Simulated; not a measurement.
## What each rung costs, and what it gives

Saddle point of CH6F2Si2, closed shell (CH₆F₂Si₂ ([CH3][SiH2][SiH]([F])[F]) → CH₆Si ([CH3][SiH3]) + SiF₂; bonds formed: Si1–H3; bonds broken: Si1–Si2, Si2–H3), PBE0-D4/def2-TZVP structure:

Si1  (-0.467, -0.743, -0.309)
Si2  (0.654, 1.042, -1.377)
H3  (1.227, -0.369, -0.576)
F4  (1.492, 2.052, -0.457)
F5  (1.554, 0.843, -2.685)
H6  (0.024, -2.152, -0.323)
H7  (-1.785, -0.815, -1.008)
C8  (-0.640, -0.056, 1.417)
H9  (-1.145, 0.910, 1.417)
H10  (0.329, 0.049, 1.905)
H11  (-1.244, -0.760, 1.996)
(Å)

Barriers are electronic and count from the start structure reached by relaxing down the imaginary mode.

Basis: as named in each row; cores frozen in the correlated methods. B3LYP uses VWN-RPA correlation. Extrapolation: Hartree–Fock as exp(−7.88 √X), correlation as X^−2.97.

Times are rough, for one single point on 8 threads of a shared host (Intel Xeon Platinum 8488C).

The estimate by CCSD(T) at an estimated basis limit (MP2 extrapolated from triple and quadruple zeta, plus CCSD(T) − MP2 in triple zeta) is 2.450 eV.

```
      method       basis  time (s)  barrier (eV)  method less estimate
          HF      STO-3G   under 1         4.258                 1.809
      PBE-D4      STO-3G   under 1         3.214                 0.764
       SPW92    def2-SVP   under 1         2.169                -0.281
    B3LYP-D4       6-31G   under 1         2.746                 0.296
      PBE-D4    def2-SVP   under 1         2.224                -0.226
     PBE0-D4    def2-SVP   under 1         2.407                -0.043
       SPW92  def2-TZVPP         1         2.107                -0.343
     BLYP-D4  def2-TZVPP         2         2.255                -0.195
      PBE-D4  def2-TZVPP         2         2.173                -0.276
    B3LYP-D4  def2-TZVPP         2         2.396                -0.054
    BHLYP-D4  def2-TZVPP         2         2.596                 0.146
     PBE0-D4  def2-TZVPP         2         2.352                -0.098
CAM-B3LYP-D4  def2-TZVPP         3         2.509                 0.059
     wB97M-V    def2-SVP         3         2.407                -0.042
   r2SCAN-D4  def2-TZVPP         3         2.323                -0.127
  r2SCAN0-D4  def2-TZVPP         3         2.435                -0.015
     CCSD(T)    def2-SVP         3         2.553                 0.103
  RPA on PBE  def2-TZVPP         4         2.377                -0.073
      B2PLYP  def2-TZVPP         4         2.485                 0.036
    PBE-QIDH  def2-TZVPP         5         2.515                 0.066
      B97M-V  def2-TZVPP         5         2.237                -0.212
     wB97X-V  def2-TZVPP         5         2.519                 0.069
     wB97M-V  def2-TZVPP         6         2.359                -0.091
         MP2  def2-QZVPP        17         2.531                 0.082
     CCSD(T)  def2-TZVPP        84         2.464                 0.014
```

All methods are single points on the PBE0-D4 structures.

T1 diagnostic: at most 0.014. The restricted Hartree–Fock reference is unstable towards an unrestricted one at one or more of these structures.

Losses and insertions of silylenes and their heavier kin drive the gas-phase chemistry of silicon and germanium vapour deposition.

Labels in which every atom is bracketed show which atoms are joined, not bond orders.
